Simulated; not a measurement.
Ge(NMe2)H3 (C2H9GeN). Total charge 0; singlet. Geometry PBE-D4/def2-SVP.

```xyz
13

C     0.097   -1.349    0.622
C    -0.638   -0.126   -1.339
Ge    0.471    1.463    0.736
N    -0.333   -0.077    0.077
H    -0.689   -2.123    0.459
H     0.259   -1.272    1.717
H     1.042   -1.749    0.167
H    -1.019    0.855   -1.693
H     0.234   -0.404   -1.988
H    -1.436   -0.879   -1.535
H     0.416    1.361    2.282
H    -0.363    2.657    0.205
H     1.961    1.643    0.290
```

Another isomer (singlet) lies 0.59 eV lower at PBE0-D4/def2-TZVP; other spin states weren't run for this one.

(1) Estimate the orbital energies around the gap (eV) with HF/STO-3G, PBE-D4/def2-SVP, r2SCAN-D4/def2-TZVP, PBE0-D4/def2-SVP, ωB97M-V/def2-TZVP.

Results:

(1) 
```json
{"orbital": "HOMO−13", "HF/STO-3G": "-18.28", "PBE-D4/def2-SVP": "-29.66", "r2SCAN-D4/def2-TZVP": "-30.38", "PBE0-D4/def2-SVP": "-33.56", "ωB97M-V/def2-TZVP": "-36.10"}
{"orbital": "HOMO−12", "HF/STO-3G": "-18.25", "PBE-D4/def2-SVP": "-21.86", "r2SCAN-D4/def2-TZVP": "-23.28", "PBE0-D4/def2-SVP": "-24.63", "ωB97M-V/def2-TZVP": "-27.58"}
{"orbital": "HOMO−11", "HF/STO-3G": "-18.19", "PBE-D4/def2-SVP": "-17.11", "r2SCAN-D4/def2-TZVP": "-18.22", "PBE0-D4/def2-SVP": "-19.46", "ωB97M-V/def2-TZVP": "-22.33"}
{"orbital": "HOMO−10", "HF/STO-3G": "-18.19", "PBE-D4/def2-SVP": "-15.09", "r2SCAN-D4/def2-TZVP": "-16.01", "PBE0-D4/def2-SVP": "-17.21", "ωB97M-V/def2-TZVP": "-20.08"}
{"orbital": "HOMO−9", "HF/STO-3G": "-17.72", "PBE-D4/def2-SVP": "-13.26", "r2SCAN-D4/def2-TZVP": "-13.90", "PBE0-D4/def2-SVP": "-15.09", "ωB97M-V/def2-TZVP": "-17.85"}
{"orbital": "HOMO−8", "HF/STO-3G": "-15.43", "PBE-D4/def2-SVP": "-10.91", "r2SCAN-D4/def2-TZVP": "-11.35", "PBE0-D4/def2-SVP": "-12.52", "ωB97M-V/def2-TZVP": "-15.05"}
{"orbital": "HOMO−7", "HF/STO-3G": "-15.01", "PBE-D4/def2-SVP": "-10.83", "r2SCAN-D4/def2-TZVP": "-11.33", "PBE0-D4/def2-SVP": "-12.46", "ωB97M-V/def2-TZVP": "-14.97"}
{"orbital": "HOMO−6", "HF/STO-3G": "-14.78", "PBE-D4/def2-SVP": "-10.71", "r2SCAN-D4/def2-TZVP": "-11.24", "PBE0-D4/def2-SVP": "-12.43", "ωB97M-V/def2-TZVP": "-14.93"}
{"orbital": "HOMO−5", "HF/STO-3G": "-13.44", "PBE-D4/def2-SVP": "-9.19", "r2SCAN-D4/def2-TZVP": "-9.64", "PBE0-D4/def2-SVP": "-10.73", "ωB97M-V/def2-TZVP": "-13.19"}
{"orbital": "HOMO−4", "HF/STO-3G": "-12.40", "PBE-D4/def2-SVP": "-8.80", "r2SCAN-D4/def2-TZVP": "-9.18", "PBE0-D4/def2-SVP": "-10.28", "ωB97M-V/def2-TZVP": "-12.66"}
{"orbital": "HOMO−3", "HF/STO-3G": "-11.44", "PBE-D4/def2-SVP": "-8.20", "r2SCAN-D4/def2-TZVP": "-8.61", "PBE0-D4/def2-SVP": "-9.59", "ωB97M-V/def2-TZVP": "-11.93"}
{"orbital": "HOMO−2", "HF/STO-3G": "-11.19", "PBE-D4/def2-SVP": "-8.07", "r2SCAN-D4/def2-TZVP": "-8.50", "PBE0-D4/def2-SVP": "-9.42", "ωB97M-V/def2-TZVP": "-11.73"}
{"orbital": "HOMO−1", "HF/STO-3G": "-10.48", "PBE-D4/def2-SVP": "-7.88", "r2SCAN-D4/def2-TZVP": "-8.23", "PBE0-D4/def2-SVP": "-9.21", "ωB97M-V/def2-TZVP": "-11.50"}
{"orbital": "HOMO", "HF/STO-3G": "-7.03", "PBE-D4/def2-SVP": "-4.75", "r2SCAN-D4/def2-TZVP": "-5.13", "PBE0-D4/def2-SVP": "-6.09", "ωB97M-V/def2-TZVP": "-8.49"}
{"orbital": "LUMO", "HF/STO-3G": "11.93", "PBE-D4/def2-SVP": "0.01", "r2SCAN-D4/def2-TZVP": "0.11", "PBE0-D4/def2-SVP": "0.87", "ωB97M-V/def2-TZVP": "2.18"}
{"orbital": "LUMO+1", "HF/STO-3G": "13.16", "PBE-D4/def2-SVP": "0.83", "r2SCAN-D4/def2-TZVP": "0.70", "PBE0-D4/def2-SVP": "1.88", "ωB97M-V/def2-TZVP": "2.87"}
{"orbital": "LUMO+2", "HF/STO-3G": "13.91", "PBE-D4/def2-SVP": "1.08", "r2SCAN-D4/def2-TZVP": "1.20", "PBE0-D4/def2-SVP": "1.94", "ωB97M-V/def2-TZVP": "3.37"}
{"orbital": "LUMO+3", "HF/STO-3G": "14.06", "PBE-D4/def2-SVP": "1.30", "r2SCAN-D4/def2-TZVP": "1.48", "PBE0-D4/def2-SVP": "2.19", "ωB97M-V/def2-TZVP": "3.45"}
{"orbital": "LUMO+4", "HF/STO-3G": "17.02", "PBE-D4/def2-SVP": "1.79", "r2SCAN-D4/def2-TZVP": "1.96", "PBE0-D4/def2-SVP": "2.72", "ωB97M-V/def2-TZVP": "3.89"}
{"orbital": "LUMO+5", "HF/STO-3G": "18.22", "PBE-D4/def2-SVP": "2.38", "r2SCAN-D4/def2-TZVP": "2.54", "PBE0-D4/def2-SVP": "3.29", "ωB97M-V/def2-TZVP": "3.98"}
```

Time and hardware: 5 timed runs behind this (inputs of 13 atoms) took 0.35 to 14 s of wall time each (median 2.5 s), on 2 threads of Intel Xeon Platinum 8259CL. Among them: PBE-D4/def2-SVP single point, 1.9 s; PBE0-D4/def2-SVP single point, 2.5 s; r2SCAN-D4/def2-TZVP single point, 6.5 s; wB97M-V/def2-TZVP single point, 14 s. Launch command: `dft run in.yaml --threads 2 --pin off --events-out ev --progress --plain --max-ram 4352MiB`. This isn't a like-for-like benchmark. The hosts were shared, so the times are rough. The program was a development build.
